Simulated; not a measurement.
Q: The uranium ion U3+, 89 electrons, occupied as [Rn] 5f3. All-electron calculation, Dirac Kohn-Sham, PBE, spin-unpolarised, spherical densities, finite nucleus; open shells are shared between the two j in proportion to 2j + 1; Fermi nuclear charge, rms radius 5.8571 fm. Program: a radial shooting solver on a logarithmic mesh with Libxc functionals. Some entries of the table are withheld. Estimate them.

orbital,occ.,eigenvalue (eV),<r^2> (bohr^2)
1s1/2,2,(1),0.0002621
2s1/2,2,-21622.72,(2)
2p1/2,2,-20873.57,0.002657
2p3/2,4,-17046.89,0.003822
3s1/2,2,-5475.153,0.02497
3p1/2,2,-5129.404,0.02241
3p3/2,4,-4247.777,0.02853
3d3/2,4,(3),0.02141
3d5/2,6,(4),0.02304
4s1/2,2,-1411.667,0.1158
4p1/2,2,-1254.886,0.1155
4p3/2,4,-1025.067,0.1430
4d3/2,4,-773.0993,0.1425
4d5/2,6,-730.8126,0.1513
4f5/2,6,-399.7644,0.1452
4f7/2,8,-388.7496,0.1496
5s1/2,2,-330.8426,0.4992
5p1/2,2,-269.8678,0.5425
5p3/2,4,-215.5677,0.6725
5d3/2,4,-125.8635,(5)
5d5/2,6,-117.8091,(6)
6s1/2,2,-70.0423,2.408
6p1/2,2,-52.2911,2.984
6p3/2,4,-43.1444,3.812
5f5/2,1.28571,-26.0231,2.373
5f7/2,1.71429,-25.1475,2.494

A: 
(1) 1s1/2 eigenvalue (eV): -115668.2
(2) 2s1/2 <r^2> (bohr^2): 0.003861
(3) 3d3/2 eigenvalue (eV): -3691.752
(4) 3d5/2 eigenvalue (eV): -3512.807
(5) 5d3/2 <r^2> (bohr^2): 0.8562
(6) 5d5/2 <r^2> (bohr^2): 0.9127

The run behind this needed 0.26 s of wall time on one thread (processor not recorded).
